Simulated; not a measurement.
The numbers below are computed, except where a source is named.
Task: Coherent X-ray form factor from a spherical all-electron density. Code: a radial shooting solver on a logarithmic mesh with Libxc functionals. Model: Dirac Kohn-Sham, PBE, spin-unpolarised, spherical densities, finite nucleus; Fermi nuclear charge, rms radius of each element as measured or else 0.836 A^(1/3) + 0.57 fm.

sin(theta)/lambda (1/angstrom)  f0 (electrons)
0.05                                    85.624
0.1                                     82.255
0.15                                    78.087
0.2                                     73.765
0.25                                    69.586
0.3                                     65.697
0.4                                     58.870
0.5                                     53.034
0.6                                     47.936
0.8                                     39.655
1                                       33.396
1.25                                    27.311
1.5                                     22.576
2                                       16.642

The species is in the configuration that NIST lists as its ground one. Which atom or ion scatters so?

Result: The radium ion Ra+, [Rn] 7s1. Extrapolating in s^2 from the first two rows gives f0(0) = 86.7, near the electron count 87; among species with that count, the fall with angle is slower the higher Z, and the table is that of Z = 88; from so few rows the species is fixed only to a neighbour or two.

Time and hardware: the calculation behind this took 0.19 s of wall time on one thread (processor not recorded).
